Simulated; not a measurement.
## Interaction energy ladder

The pair of HCN (SMILES C#N, atoms 1–3) and Si4H10O (SMILES [SiH3][Si](O)([SiH3])[SiH3], atoms 4–18), both closed shells, in one local arrangement (a lower one may exist), relaxed at PBE0-D4/def2-TZVP:

| atom | x (Å) | y (Å) | z (Å) |
| --- | --- | --- | --- |
| C1 | -0.2833 | 0.1024 | -4.0678 |
| N2 | 0.3994 | -0.2668 | -3.2287 |
| H3 | -0.9223 | 0.4478 | -4.8526 |
| Si4 | 0.1482 | 2.0796 | 0.2378 |
| Si5 | 0.4411 | -0.2402 | 0.4787 |
| O6 | 1.5314 | -0.8661 | -0.5951 |
| Si7 | 1.2366 | -0.6620 | 2.6380 |
| Si8 | -1.6950 | -1.2003 | 0.2768 |
| H9 | -0.3972 | 2.4173 | -1.1085 |
| H10 | -0.8231 | 2.5642 | 1.2586 |
| H11 | 1.4262 | 2.8236 | 0.4133 |
| H12 | 1.3049 | -0.7510 | -1.5288 |
| H13 | 1.3724 | -2.1219 | 2.8928 |
| H14 | 0.2557 | -0.1025 | 3.6094 |
| H15 | 2.5546 | -0.0111 | 2.8703 |
| H16 | -1.6672 | -2.6743 | 0.4874 |
| H17 | -2.6057 | -0.5970 | 1.2901 |
| H18 | -2.2764 | -0.9415 | -1.0719 |

Program: an electronic-structure code. Basis: def2-TZVPPD, with def2-QZVPPD for the basis limit. Cores are frozen in the correlated methods. B3LYP uses VWN-RPA correlation. Extrapolation: Hartree–Fock as exp(−7.88 √X), correlation as X^−2.97. Interaction energies count from these two fragments, frozen as in the pair, with the counterpoise correction; negative means bound.

(1) What is the interaction energy by CCSD(T) at an estimated basis limit (MP2 extrapolated from triple and quadruple zeta, plus CCSD(T) − MP2 in triple zeta)? (To be estimated.)

(2) Which atoms make the shortest contact between the fragments?

No T1 diagnostic of these runs exceeds 0.015.

Answers

(1) By the calculation: -27.5 kJ/mol. Hartree–Fock alone gives -14.5 kJ/mol at the basis limit. It counts from the two fragments frozen as in the pair.

The same quantity by other methods in triple zeta, and each one's difference from that estimate:
```tsv
method	E_int (kJ/mol)	difference
PBE-D4	-28.8	-1.3
revPBE-D4	-25.1	2.4
BLYP-D4	-26.9	0.6
r2SCAN-D4	-27.0	0.4
B97M-V	-27.8	-0.3
PBE0-D4	-28.1	-0.6
B3LYP-D4	-27.8	-0.3
HSE06-D4	-28.1	-0.6
wB97X-V	-27.2	0.3
wB97M-V	-27.2	0.3
B2PLYP	-23.0	4.5
HF	-14.5	13.0
MP2	-27.9	-0.4
CCSD	-23.8	3.7
CCSD(T)	-26.0	1.5
```
Differences are method less estimate.

(2) N2 and H12, 1.99 Å apart.

Energy to bend the free fragments (PBE0-D4 minima) into their shapes in the pair, CCSD(T)/def2-TZVPPD: HCN 0.5 kJ/mol; Si4H10O 1.3 kJ/mol. This must be added to the interaction energy to get the binding energy from relaxed fragments.

Basis-set superposition shift (counterpoise-corrected less uncorrected): CCSD(T) 3.2; MP2 3.2; HF 0.3; PBE0-D4 0.5; wB97M-V 0.5 kJ/mol.

For scale, one of the runs: CCSD(T)/def2-TZVPPD, 493 basis functions (an equivalent command: `dft run in.yaml --threads 6 --backend cuda`). The run took 24 s on 6 CPU threads and a share of one NVIDIA H100 (shared host), with 1.1 GiB of host memory at its peak.
